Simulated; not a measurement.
# C3H9Ga: where a starting geometry ends

The starting geometry of this gas-phase triplet was optimised with GFN2-xTB as a singlet; its bonds are those of `C[CH2][GaH][CH3]`.

```xyz
13

C     1.5195   -0.0389    0.2512
C     0.5050    0.9854   -0.2676
C    -1.8776   -1.5535    0.7365
Ga   -1.4039    0.2380   -0.1095
H     2.5389    0.3455    0.2028
H     1.3046   -0.2992    1.2895
H     1.4745   -0.9565   -0.3381
H     0.7352    1.2465   -1.3083
H     0.5954    1.9179    0.3047
H    -2.5961    1.1452   -0.6823
H    -1.6042   -1.5670    1.7963
H    -2.9476   -1.7683    0.6628
H    -1.3334   -2.3704    0.2521
```

Q: Where would you expect an optimisation with PBE0-D3(BJ)/pcseg-1 to take it?

A: It loosens into CH4Ga + C2H5, which stay close as a complex. Contacts that open: C2–Ga4 (2.06 → 2.62 Å).

The energy falls by 1.79 eV over 20 steps:

```json
{"step": "1", "E − E(last) (eV)": "1.790"}
{"step": "3", "E − E(last) (eV)": "0.890"}
{"step": "5", "E − E(last) (eV)": "0.298"}
{"step": "7", "E − E(last) (eV)": "0.055"}
{"step": "9", "E − E(last) (eV)": "0.011"}
{"step": "12", "E − E(last) (eV)": "0.005"}
{"step": "14", "E − E(last) (eV)": "0.001"}
{"step": "16", "E − E(last) (eV)": "0.000"}
{"step": "18", "E − E(last) (eV)": "0.000"}
{"step": "20", "E − E(last) (eV)": "0.000"}
```

Final geometry (Å):

```yaml
atoms:
  - { symbol: C, position_ang: [1.5134, -0.1720, 0.1188] }
  - { symbol: C, position_ang: [0.5388, 0.9226, -0.0721] }
  - { symbol: C, position_ang: [-1.7620, -1.3438, 0.8018] }
  - { symbol: Ga, position_ang: [-1.6871, -0.2124, -0.8569] }
  - { symbol: H, position_ang: [2.5124, 0.2455, 0.3413] }
  - { symbol: H, position_ang: [1.2456, -0.8233, 0.9580] }
  - { symbol: H, position_ang: [1.6265, -0.7860, -0.7836] }
  - { symbol: H, position_ang: [0.5658, 1.5173, -0.9870] }
  - { symbol: H, position_ang: [0.0842, 1.4053, 0.7939] }
  - { symbol: H, position_ang: [-2.3205, 1.2595, -0.8699] }
  - { symbol: H, position_ang: [-1.5686, -0.7467, 1.7030] }
  - { symbol: H, position_ang: [-2.7783, -1.7569, 0.8778] }
  - { symbol: H, position_ang: [-1.0601, -2.1842, 0.7650] }
```

No frequencies were run, so the end isn't proven a minimum. Open shells are spin-unrestricted. The triplet needn't be the ground state. Run with an electronic-structure code, 2.2 min on 2 threads of Arm Neoverse V1 (shared host).
